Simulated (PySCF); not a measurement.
Computed with delta-SCF UKS SCAN, pcX-2 on the ionised atom, pcseg-1 elsewhere, spin-free X2C (PySCF 2.14.0). Geometries: PBE0-D3(BJ)/def2-SVP; isolated species, one conformer each. Values against the vacuum level.

**Question.** Order these sites by rising C 1s binding energy.
A. C5 in `[AsH2:1][CH2:2][CH:3]1[CH2:4][CH2:5][CH2:6]1`
B. C1 in `[CH3:1][S@@:2](=[O:3])[CH:4]=[S:5]`
C. C2 in `[CH3:1][CH:2]([CH3:3])[c:4]1[n:5][cH:6][cH:7][nH:8]1`

**Answer.** A (290.34 eV), C (290.91 eV), B (291.61 eV).

The highest is bonded to S and 3 H, the lowest to 2 C and 2 H; the range is 1.27 eV.

---

Computed with delta-SCF UKS SCAN, pcX-2 on the ionised atom, pcseg-1 elsewhere, spin-free X2C in PySCF 2.14.0. Geometries: PBE0-D3(BJ)/def2-SVP; isolated species, one conformer each. Values against the vacuum level.

Question: Rank by computed C 1s binding energy, lowest first.
A. C2 in `[Cl:1][CH2:2][CH:3]([Cl:4])[Cl:5]`
B. C2 in `[CH3:1][CH2:2][CH2:3][Ge@H:4]([CH3:5])[O:6][CH3:7]`
C. Carbon in `[NH2][GeH]1[S]CC[S]1`

Answer: B (290.54 eV), C (291.47 eV), A (293.16 eV).

From the lowest up, the atoms are bonded to: 2 C and 2 H (290.54); S, C and 2 H (291.47); Cl, C and 2 H (293.16).

Cost: 6 timed runs behind this (inputs of 8 to 21 atoms) needed 37 s to 3.2 min of wall time each (median 69 s), on one thread of Arm Neoverse N1 (where recorded). Some hosts were shared with other jobs.
